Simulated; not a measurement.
Reactions of Br$_{2}$Sn (`[Br][Sn][Br]`).

Isolated molecules relaxed with PBE0-D4/def2-TZVP; ΔE leaves out vibrations. CBS: MP2 limit from def2 TZ/QZ plus the TZ coupled-cluster correction, frozen cores. This one scheme is used for every species, atoms too. No spin–orbit coupling; open shells (•) take unrestricted orbitals. Spin–orbit coupling would lower the free atoms: clearly for Br; strongly for Sn. Elements past krypton have def2 core potentials. For Br, Sn outer-core shells are correlated without core-valence functions, so the limit isn't a true one: a few kJ/mol of doubt a bond, and 10 to 20 or more in all where bonds break to atoms. Scalar relativity is left out up to krypton. One conformer a species, not always the lowest.

```json
{"reaction": "`[Br][Sn][Br]` + `C[Si](N)(O)Cl` → `[NH2][Sn][Br]` + `C[Si](O)(Cl)Br`", "CCSD/CBS(def2) (eV)": "0.70", "HF/CBS(def2) (eV)": "0.88", "CCSD(T)/CBS(def2) (eV)": "0.67"}
{"reaction": "`[Br][Sn][Br]` + `Fc1ccsc1` → `[F][Sn][Br]` + `Brc1ccsc1`", "CCSD/CBS(def2) (eV)": "0.13", "HF/CBS(def2) (eV)": "0.37", "CCSD(T)/CBS(def2) (eV)": "0.09"}
{"reaction": "`[Br][Sn][Br]` + `CCCCC` → `C[CH2][Sn][Br]` + `CCCBr`", "CCSD/CBS(def2) (eV)": "1.95", "HF/CBS(def2) (eV)": "2.12", "CCSD(T)/CBS(def2) (eV)": "1.92"}
{"reaction": "`[Br][Sn][Br]` + `C[O][Al]([OH])[F]` → `C[O][Sn][Br]` + `[OH][Al]([F])[Br]`", "CCSD/CBS(def2) (eV)": "0.45", "HF/CBS(def2) (eV)": "0.62", "CCSD(T)/CBS(def2) (eV)": "0.41"}
{"reaction": "`[Br][Sn][Br]` + acetic acid → `[OH][Sn][Br]` + `CC(=O)Br`", "CCSD/CBS(def2) (eV)": "1.30", "HF/CBS(def2) (eV)": "1.63", "CCSD(T)/CBS(def2) (eV)": "1.22"}
{"reaction": "`[Br][Sn][Br]` → 2 Br• + Sn•", "CCSD/CBS(def2) (eV)": "7.25", "HF/CBS(def2) (eV)": "4.82", "CCSD(T)/CBS(def2) (eV)": "7.51"}
{"reaction": "`[Br][Sn][Br]` + CH₄ → `[CH3][Sn][Br]` + HBr", "CCSD/CBS(def2) (eV)": "1.86", "HF/CBS(def2) (eV)": "1.97", "CCSD(T)/CBS(def2) (eV)": "1.86"}
{"reaction": "`[Br][Sn][Br]` + `CCB(Cl)Cl` → `[Cl][Sn][Br]` + `CCB(Cl)Br`", "CCSD/CBS(def2) (eV)": "0.23", "HF/CBS(def2) (eV)": "0.28", "CCSD(T)/CBS(def2) (eV)": "0.22"}
{"reaction": "`[Br][Sn][Br]` + `C[Si](N)(O)Cl` → `[Cl][Sn][Br]` + `C[Si](N)(O)Br`", "CCSD/CBS(def2) (eV)": "0.19", "HF/CBS(def2) (eV)": "0.22", "CCSD(T)/CBS(def2) (eV)": "0.18"}
{"reaction": "`[Br][Sn][Br]` + ethane → `C[CH2][Sn][Br]` + HBr", "CCSD/CBS(def2) (eV)": "1.90", "HF/CBS(def2) (eV)": "2.11", "CCSD(T)/CBS(def2) (eV)": "1.87"}
```

Largest T1 diagnostic: 0.015, for `C[O][Sn][Br]`.

Wall-clock times of runs on species here (2 to 17 atoms): PBE0-D4/def2-TZVP relaxation (24 runs), 0.85 to 68 s each on 2 to 4 threads, plus one NVIDIA H100 GPU for 3 of the runs; PBE0-D4/def2-TZVP vibrational analysis (21 runs), 1.7 s to 5.1 min each on 2 to 4 threads, plus one NVIDIA H100 GPU for one of the runs. They ran on various AMD EPYC, Arm Neoverse and Intel Xeon processors (where recorded). Some hosts and some GPUs were shared, so the times are rough. The program was a development build.
